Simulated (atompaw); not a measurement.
# Pseudopotential generation for mendelevium: PAW (atompaw), PBE, non-relativistic.

The input file (atompaw 4.2.0.5):

```
Md 101
GGA-PBE loggrid 2001 logderivrange -5 5 251
7 7 6 5 0 0
7 0 1.5
7 1 0
6 2 0.5
5 3 13
0 0 0
c
c
c
c
c
v
v
c
c
c
c
v
v
c
c
c
v
c
v
3
3.00 2.35 2.80 2.30
n
n
y
0.65
n
y
-0.5
n
custom polynom gramschmidtortho sinc
4 0 troulliermartins
2.25
3.00
2.85
3.00
3.00
3.00
1.35
1.35
PWSCFOUT
UPFDX 0.0125d0 UPFXMIN -7.d0 UPFZMESH 101.d0
END
```

Command:

```bash
atompaw < Md.input > Md.log
```

Output (summary file):

```
Completed calculations for Md (AE)

 Exchange-correlation type: GGA, Perdew-Burke-Ernzerhof

 Radial integration grid is logarithmic
 r0 =   6.9117477E-05 h =   6.9808652E-03   n =      2001 rmax =   8.0000000E+01

 Non-relativistic calculation

 AEatom converged in  65 iterations
   nz     = 101.00
   delta  =       7.811229290430E-17

 All Electron Orbital energies:
  n  l      occupancy      energy
  1  0      2.0000000E+00 -8.9624714E+03
  2  0      2.0000000E+00 -1.5835531E+03
  3  0      2.0000000E+00 -4.1075361E+02
  4  0      2.0000000E+00 -1.0807621E+02
  5  0      2.0000000E+00 -2.3297999E+01
  6  0      2.0000000E+00 -2.8617361E+00
  7  0      1.5000000E+00 -2.2645418E-01
  2  1      6.0000000E+00 -1.5369931E+03
  3  1      6.0000000E+00 -3.8749206E+02
  4  1      6.0000000E+00 -9.6972046E+01
  5  1      6.0000000E+00 -1.8741817E+01
  6  1      6.0000000E+00 -1.6507941E+00
  7  1      0.0000000E+00 -8.7111058E-02
  3  2      1.0000000E+01 -3.4402322E+02
  4  2      1.0000000E+01 -7.6168782E+01
  5  2      1.0000000E+01 -1.0633385E+01
  6  2      5.0000000E-01 -1.2279573E-01
  4  3      1.4000000E+01 -4.7048495E+01
  5  3      1.3000000E+01 -1.0293304E+00

 Total energy
   Total                    :   -64071.84547120245406

 ---
 Completed calculations for Md (SC)

 Exchange-correlation type: GGA, Perdew-Burke-Ernzerhof

 Radial integration grid is logarithmic
 r0 =   6.9117477E-05 h =   6.9808652E-03   n =      2001 rmax =   8.0000000E+01

 Non-relativistic calculation

 SCatom converged in   1 iterations
   nz     = 101.00
   delta  =       2.576839200293E-17

 Valence Electron Orbital energies:
  n  l      occupancy      energy
   6  0      2.0000000E+00 -2.8617361E+00
   7  0      1.5000000E+00 -2.2645418E-01
   6  1      6.0000000E+00 -1.6507941E+00
   7  1      0.0000000E+00 -8.7111058E-02
   6  2      5.0000000E-01 -1.2279573E-01
   5  3      1.3000000E+01 -1.0293304E+00

 Total energy
   Total                    :   -64071.84547119992931
   Valence                  :    -1330.58827298994925

 PAW parameters:
       lmax =            3
         rc =    3.0071652686325350
        irc =         1531
   rc_shape =    2.3552837770215569
    rc_vloc =    2.8043942158435362
    rc_core =    2.3064695066343028
   Vloc: Norm-conserving Troullier-Martins with l= 4;e=   0.0000E+00
   Projector type: polynomial pseudization + Gram-Schmidt ortho.
   Sinc^2 compensation charge shape zeroed at   2.3553E+00

 Number of basis functions     8
 No.   n  nodes  l      Energy         Cp coeff         Occ
  1    6    5    0   -0.2861736E+01  0.1000000E+01  0.2000000E+01
  2    7    6    0   -0.2264542E+00  0.4829860E+00  0.1500000E+01
  3    6    4    1   -0.1650794E+01  0.1000000E+01  0.6000000E+01
  4    7    5    1   -0.8711106E-01  0.1372174E+01  0.0000000E+00
  5    6    3    2   -0.1227957E+00  0.1000000E+01  0.5000000E+00
  6  999    4    2    0.6500000E+00  0.3565460E+00  0.0000000E+00
  7    5    1    3   -0.1029330E+01  0.1000000E+01  0.1300000E+02
  8  999    2    3   -0.5000000E+00 -0.2346089E-02  0.0000000E+00

 Eigenvalues of overlap operator (in the basis of projectors):
    1        3.15779102E-03
    2        3.78519171E-01
    3        1.07767765E+00
    4        1.38747426E+00
    5        5.79605629E+00
    6        2.83518140E+01
    7        1.43769775E+02
    8        1.19607253E+03

 Orbital leakage outside PAW augmentation regions
   orb  is_core?  %out_of_sphere
   1 0    T           0.00
   2 0    T           0.00
   3 0    T           0.00
   4 0    T           0.00
   5 0    T           0.00
   6 0    F           0.85
   7 0    F          87.23
   2 1    T           0.00
   3 1    T           0.00
   4 1    T           0.00
   5 1    T           0.00
   6 1    F           3.31
   7 1    F          96.21
   3 2    T           0.00
   4 2    T           0.00
   5 2    T           0.00
   6 2    F          50.05
   4 3    T           0.00
   5 3    F           0.31

 Summary of PAW energies
   Total valence energy     :  -1330.58827419116938
   Smooth energy            :     99.78847826911306
   One center               :  -1430.37675246028243
   Smooth kinetic           :    122.12471748386457
   Vloc energy              :    -10.05364172424536
   Smooth exch-corr         :    -20.70663742649909
   One-center xc            :   -996.04781015299886
```

The run took about 3.3 s on one core of a shared server CPU.
